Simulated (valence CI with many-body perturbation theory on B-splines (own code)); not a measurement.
## Missing levels of Sg⁹²⁺

Level of theory: configuration interaction combined with many-body perturbation theory (CI+MBPT): four valence electrons over a frozen Dirac-Fock core [Ne], a basis of 11 s, 11 p, 10 d, 8 f, 5 g, 2 h functions for each j, with the one-electron correlation potential Σ1 (screened to all orders), the two-electron term Σ2, the three-electron term Σ3, Breit, model QED; selected single and double excitations, second order for the rest, scaled by the run's own slope (own B-spline code, finite nucleus).

The last digits are not significant, and no measured levels were compared; by estimate large intervals hold to a few tenths of a per cent, small ones and those within an open d or f shell to about a per cent. Among the levels kept, up to 700 cm⁻¹ of a level comes from second order outside the variational space, and about a tenth of that is noise between levels of different J, which matters for small intervals.

| Level | E (× 10³ cm⁻¹) |
| --- | --- |
| (3s^2 3p1/2^2) J=0 | 0.00 |
| (3s^2 3p1/2 3p3/2) J=1 | 17613 |
| (3s^2 3p1/2 3p3/2) J=2 | ? |
| (3s 3p1/2^2 3p3/2) J=2 | 20123 |
| (3s 3p1/2^2 3p3/2) J=1 | 20384 |
| (3s^2 3p1/2 3d3/2) J=2 | ? |
| (3s^2 3p1/2 3d3/2) J=1 | 21123 |
| (3s 3p1/2^2 3d3/2) J=1 | 22995 |
| (3s 3p1/2^2 3d3/2) J=2 | ? |
| (3s^2 3p1/2 3d5/2) J=2 | 24100 |
| (3s^2 3p1/2 3d5/2) J=3 | 24136 |
| (3s 3p1/2^2 3d5/2) J=3 | 26619 |
| (3s 3p1/2^2 3d5/2) J=2 | 26814 |
| (3s^2 3p3/2^2) J=2 | ? |
| (3s^2 3p3/2^2) J=0 | 35710 |
| (3s 3p1/2 3p3/2^2) J=2 [a] | 37574 |
| (3s 3p1/2 3p3/2^2) J=3 | 37831 |
| (3s 3p1/2 3p3/2^2) J=0 | ? |
| (3s 3p1/2 3p3/2^2) J=2 [b] | ? |
| (3s 3p1/2 3p3/2^2) J=1 [a] | 38114 |

Levels are named by their leading jj configuration (3d3/2^4 stands for four electrons in 3d with j = 3/2), which in mixed levels can hold well under half, so a name can repeat and another be missing. Letters in brackets count levels of one name in rising energy.

Q: The levels stand in rising order. What does the calculation give for the missing energies?

A: (3s^2 3p1/2 3p3/2) J=2 17715; (3s^2 3p1/2 3d3/2) J=2 20418; (3s 3p1/2^2 3d3/2) J=2 23099; (3s^2 3p3/2^2) J=2 35451; (3s 3p1/2 3p3/2^2) J=0 37916; (3s 3p1/2 3p3/2^2) J=2 [b] 38067.

Cost: the calculation behind this took 2.2 min on one thread of AMD EPYC 7R43 (Zen 3). The host was shared with other jobs, which can slow a run.
